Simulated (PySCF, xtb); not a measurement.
Al(H)2(F)(HNMe2) (C₂H₉AlFN), SMILES CNC.[F][AlH2] (of its parts, which are bonded in the computed structure), neutral, multiplicity 1.

Harmonic wavenumbers (cm⁻¹) from GFN2-xTB (xtb) at its own minimum, in rising order: 58, 114, 122, 171, 192, 243, 350, 416, 456, 464, 670, 718, 829, 947, 962, 1004, 1056, 1162, 1204, 1228, 1350, 1409, 1419, 1463, 1471, 1473, 1482, 1754, 1776, 2954, 2956, 3012, 3023, 3025, 3029, 3290.

Task: What does PBE-D3(BJ)/def2-SVP (PySCF) give at its own minimum? (The exact figures need the calculation; the answer reports its results.)

Result: 63, 137, 196, 225, 235, 269, 367, 445, 521, 562, 709, 731, 792, 909, 984, 1000, 1052, 1128, 1195, 1222, 1369, 1379, 1397, 1419, 1427, 1433, 1437, 1832, 1838, 2966, 2967, 3062, 3066, 3090, 3103, 3397. Paired by order, the mean absolute difference is 38 cm⁻¹ and the zero-point energies are 67.6 and 68.5 kcal/mol.
